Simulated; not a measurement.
The numbers below are computed, except where a source is named.
Task: The uranium ion U3+, 89 electrons, occupied as [Rn] 5f2 7d1 (not the ground configuration). Code: a radial shooting solver on a logarithmic mesh with Libxc functionals. Model: scalar-relativistic Kohn-Sham, BLYP, spin-polarised, spherical densities, finite nucleus; open shells are filled with parallel spins first (spin-orbit coupling, left out, can overturn this in heavy ions); Fermi nuclear charge, rms radius 5.8571 fm. Some entries of the table are withheld. Estimate them.

| orbital | occ. | eigenvalue (eV) | <r^2> (bohr^2) |
|---|---|---|---|
| 1s down | 1 | -115961.6 | 0.0002620 |
| 1s up | 1 | -115961.6 | 0.0002620 |
| 2s up | 1 | -21711.71 | 0.003913 |
| 2s down | 1 | -21711.70 | 0.003913 |
| 2p up | 3 | -18058.39 | 0.003496 |
| 2p down | 3 | -18058.38 | 0.003496 |
| 3s up | 1 | -5506.730 | 0.02506 |
| 3s down | 1 | -5506.532 | 0.02506 |
| 3p up | 3 | -4491.907 | 0.02685 |
| 3p down | 3 | -4491.701 | 0.02685 |
| 3d up | 5 | -3607.775 | 0.02236 |
| 3d down | 5 | -3607.613 | 0.02236 |
| 4s up | 1 | -1427.262 | 0.1157 |
| 4s down | 1 | -1427.125 | 0.1157 |
| 4p up | 3 | -1095.517 | 0.1351 |
| 4p down | 3 | -1095.402 | 0.1351 |
| 4d up | 5 | -760.5405 | 0.1475 |
| 4d down | 5 | -760.4149 | 0.1474 |
| 4f up | 7 | -405.5085 | 0.1472 |
| 4f down | 7 | -405.3117 | 0.1472 |
| 5s up | 1 | -342.5495 | 0.4972 |
| 5s down | 1 | -341.8661 | 0.4963 |
| 5p up | 3 | -239.9155 | 0.6321 |
| 5p down | 3 | -239.0100 | 0.6306 |
| 5d up | 5 | -131.4867 | 0.8793 |
| 5d down | 5 | -130.3492 | 0.8770 |
| 6s up | 1 | -78.5486 | (1) |
| 6s down | 1 | -77.3324 | (2) |
| 6p up | 3 | -52.5272 | 3.340 |
| 6p down | 3 | -51.5696 | 3.394 |
| 5f up | 2 | -34.1712 | 2.098 |
| 5f down | 0 | -32.9673 | 2.149 |
| 7d up | 1 | -12.7288 | 29.44 |

Result: 
(1) 6s up <r^2> (bohr^2): 2.315
(2) 6s down <r^2> (bohr^2): 2.331

Cost: the calculation behind this took 0.5 s of wall time on one thread (processor not recorded).
